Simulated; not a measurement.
One start relaxed at several levels (unnamed code in def2-TZVP with def2 ECPs; the program runs unrestricted): RuS, multiplicity 5.

```xyz
2

Ru     0.0130    -0.0186    -1.1140
S     -0.0130     0.0186     1.1140
```
Charge 0, spin multiplicity 5.

Bonds are judged by distance (1.2 times the sum of covalent radii, 1.32 for bridging hydrogen, 1.5 where pieces are held stiffly; atoms across a flat four-ring of two O, N, S or halogen bridges, and doubly bridged s-block atoms, are not joined).

The multiplicity alone is fixed; the levels may sit in different spatial states.

```
level         first stationary point  lowering from it (kcal/mol)  final structure  point group  Ru–S bonds (Å)  lowest mode (cm⁻¹)  rough cost (core-s, shared machine)
------------  ----------------------  ---------------------------  ---------------  -----------  --------------  ------------------  -----------------------------------
PBE                          minimum                          0.0       same bonds          C∞v           2.081                 507                                   50
r2SCAN                       minimum                          0.0       same bonds          C∞v           2.070                 523                                  100
B3LYP (VWN5)                 minimum                          0.0       same bonds          C∞v           2.090                 503                                   40
PBE0                         minimum                          0.0       same bonds          C∞v      (withheld)          (withheld)                                   40
```

Problem. Estimate the withheld PBE0 entries.

Solution. 
- PBE0, Ru–S bonds (Å): 2.068
- PBE0, lowest mode (cm⁻¹): 525

No other multiplicity that converged ends lower. Spin–orbit coupling is left out, which matters for heavy atoms.
PBE, r2SCAN, B3LYP (VWN5): At the end point <S²> = 6.01.
PBE0: At the end point <S²> = 6.02.
